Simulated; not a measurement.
Reaction (ligand exchange at a B–C bond): `B[CH2][GeH2][SeH]` + `C=CS` → `BSC=C` + `[CH3][GeH2][SeH]`

Program: an electronic-structure code. Geometries: PBE0-D4/def2-TZVP. ΔE: electronic, gas phase. CCSD(T)/CBS is the MP2 limit (def2-TZVPP, def2-QZVPP) plus CCSD(T) − MP2 in def2-TZVPP, frozen cores. This one scheme is used for every species. DFT in def2-TZVPP. For Ge, Se outer-core shells are correlated without core-valence functions, which leaves a few kJ/mol of doubt a bond. Scalar relativity is left out up to krypton. Each species was taken in one conformer, which may not be the lowest.

`B[CH2][GeH2][SeH]`:

Cartesian coordinates in Å:
```
B 0.468 -0.346 1.643
C -0.836 -0.329 0.839
Ge -0.326 0.528 -0.874
Se 1.501 -0.694 -1.735
H 1.214 -1.280 1.575
H 0.794 0.607 2.291
H -1.242 -1.300 0.551
H -1.623 0.328 1.219
H 0.071 1.997 -0.655
H -1.514 0.445 -1.848
H 1.492 0.044 -3.006
```

`C=CS`:

```xyz
7

C     0.761   -0.023    0.850
C    -0.085    0.227   -0.141
S    -1.018   -1.011   -0.954
H     0.930   -1.024    1.229
H     1.312    0.786    1.313
H    -0.237    1.238   -0.502
H    -1.663   -0.194   -1.796
```

`BSC=C`:

Cartesian coordinates in Å:
```
B 1.155 -1.069 1.402
S -0.209 0.012 1.169
C -0.277 0.281 -0.564
C -1.188 1.063 -1.125
H 1.799 -1.448 0.473
H 1.383 -1.386 2.528
H 0.480 -0.237 -1.144
H -1.942 1.578 -0.540
H -1.202 1.207 -2.199
```

`[CH3][GeH2][SeH]`:

Cartesian coordinates in Å:
```
C -0.842 0.582 -0.749
Ge 0.674 0.265 0.432
Se 0.383 -1.739 1.651
H -0.925 -0.225 -1.478
H -1.762 0.624 -0.165
H -0.712 1.526 -1.282
H 0.787 1.346 1.519
H 1.989 0.188 -0.366
H 0.408 -2.567 0.439
```

```json
{"level": "PBE-QIDH", "ΔE (eV)": "-0.95"}
{"level": "r2SCAN", "ΔE (eV)": "-0.97"}
{"level": "MP2/def2-QZVPP", "ΔE (eV)": "-0.94"}
{"level": "CCSD/CBS(def2)", "ΔE (eV)": "-0.90"}
```

What does CCSD(T)/CBS give? (An estimate is asked.)

The calculation gave: -0.92 eV. The listed levels differ from it by -0.03, -0.05, -0.02, 0.02 eV.

Largest T1 diagnostic among the species: 0.014.

At CCSD(T), def2-SVP lies −0.07 eV from the extrapolated value and def2-TZVPP −0.01 eV. The D4 term adds +0.03 eV with B3LYP and +0.02 eV with PBE0; it sums over pairs of atoms, weighted by their polarisabilities, and B3LYP, whose exchange is more repulsive, gets the larger term.

B3LYP here is the variant with VWN-RPA as its local correlation; programs differ in this.

CCSD(T)/CBS has its own doubt, a few kJ/mol and more with outer-core shells, so smaller differences from it don't rank the levels.

Wall-clock times of runs on species here (7 to 11 atoms): PBE0-D4/def2-TZVPP single point (4 runs), 0.75 to 4 s each on 2 to 4 threads; CCSD(T)/def2-SVP single point (4 runs), 0.5 to 13 s each on 2 to 4 threads; PBE0-D4/def2-TZVP relaxation (4 runs), 4.5 to 69 s each on 2 to 4 threads; CCSD(T)/def2-TZVPP single point (4 runs), 6 s to 4.7 min each on 2 to 4 threads; PBE0-D4/def2-TZVP vibrational analysis (4 runs), 20 s to 3.4 min each on 2 to 4 threads; CCSD(T)/def2-QZVPP single point, 5.6 min on 4 threads. They ran on various AMD EPYC, Arm Neoverse and Intel Xeon processors (where recorded). Some hosts were shared, so the times are rough. The program was a development build.
